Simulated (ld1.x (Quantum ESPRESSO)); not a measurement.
# Logarithmic derivatives: neptunium (Np), TM

```json
{
 "Element": "Np",
 "Generator": "ld1.x (Quantum ESPRESSO) 7.5",
 "Type": "norm-conserving Troullier–Martins (Kleinman–Bylander form)",
 "Functional": "LDA (PZ)",
 "Relativity": "scalar-relativistic",
 "Frozen core": "[Xe] 4f14 5d10 6s2",
 "Valence charge": "13",
 "Reference configuration": "5f4 6p6 6d1 7s0 7p0 (charge +2)",
 "Partial waves": "7s (bound, empty): rc 2.35 bohr; 6p (bound): rc 1.60 bohr; 6d (bound): rc 3.10 bohr; 5f (bound): rc 1.60 bohr",
 "Local potential": "the f channel",
 "Core correction": "Bessel-smoothed model core inside 1.10 bohr"
}
```

The phase is arctan(r·u′/u) with u = r·R(r), unwrapped; energies in Ry, scanned from -5 to 5 Ry. A pole is an energy at which the radial function vanishes at the test radius. The pseudo phase is shifted by a multiple of π to meet the all-electron one at the reference energy, and phase errors are pseudo minus all-electron; the curves can meet again beyond the range given. Levels narrower than the energy grid can be missing from the lists of poles.

| channel | radius (bohr) | reference energy (Ry) | poles, all-electron | poles, pseudo | unbroken range about the reference energy with phases within 0.05 rad | phase error 1 Ry above the reference energy (rad) |
| --- | --- | --- | --- | --- | --- | --- |
| s | 3.36 | -1.13 | -4.66, 0.43 | 0.29, 3.40 | -4.6 to 0.9 | -0.012 |
| p | 3.36 | -2.75 | -2.66, 1.88 | -2.66, 1.84 | below 4.0 | -0.000 |
| d | 3.36 | -1.07 | -0.51, 4.12 | -2.12, -0.50, 4.14 | -2.1 to 1.1 | +0.004 |
| f | 3.36 | -1.30 | -1.25, 2.05 | -1.25, 2.09 | below 3.8 | +0.002 |

Note: ghost states, extra bound levels that the all-electron valence spectrum of the same l lacks: s at -169.4 eV, p at -119.5 eV, s at -71.1 eV, d at -29.1 eV. A true bound ghost makes a file unfit for plane-wave use.

Phases in the f channel:

| E (Ry) | all-electron | pseudo |
| --- | --- | --- |
| -5.00 | 1.430 | 1.430 |
| -4.74 | 1.426 | 1.426 |
| -4.48 | 1.421 | 1.421 |
| -4.22 | 1.416 | 1.416 |
| -3.96 | 1.410 | 1.410 |
| -3.70 | 1.404 | 1.404 |
| -3.44 | 1.396 | 1.396 |
| -3.18 | 1.388 | 1.388 |
| -2.92 | 1.378 | 1.378 |
| -2.66 | 1.366 | 1.366 |
| -2.40 | 1.351 | 1.351 |
| -2.14 | 1.331 | 1.331 |
| -1.88 | 1.302 | 1.302 |
| -1.62 | 1.242 | 1.242 |
| -1.36 | 0.435 | 0.435 |
| -1.10 | -1.768 | -1.767 |
| -0.84 | -1.862 | -1.862 |
| -0.58 | -1.943 | -1.942 |
| -0.32 | -2.056 | -2.054 |
| -0.06 | -2.265 | -2.260 |
| 0.20 | -2.743 | -2.726 |
| 0.46 | -3.611 | -3.587 |
| 0.72 | -4.176 | -4.162 |
| 0.98 | -4.417 | -4.408 |
| 1.24 | -4.539 | -4.533 |
| 1.50 | -4.614 | -4.609 |
| 1.76 | -4.667 | -4.662 |
| 2.02 | -4.708 | -4.702 |
| 2.28 | -4.743 | -4.737 |
| 2.54 | -4.776 | -4.769 |
| 2.80 | -4.811 | -4.802 |
| 3.06 | -4.850 | -4.838 |
| 3.32 | -4.899 | -4.882 |
| 3.58 | -4.971 | -4.943 |
| 3.84 | -5.093 | -5.038 |
| 4.10 | -5.360 | -5.224 |
| 4.36 | -6.113 | -5.700 |
| 4.62 | -7.072 | -6.722 |
| 4.88 | -7.439 | -7.309 |

The phases are scanned on a grid, which can step over a narrow ghost, so a range of agreement may be shorter than given.

Run time: the calculation behind this took 2.8 s of wall time on one thread (processor not recorded).
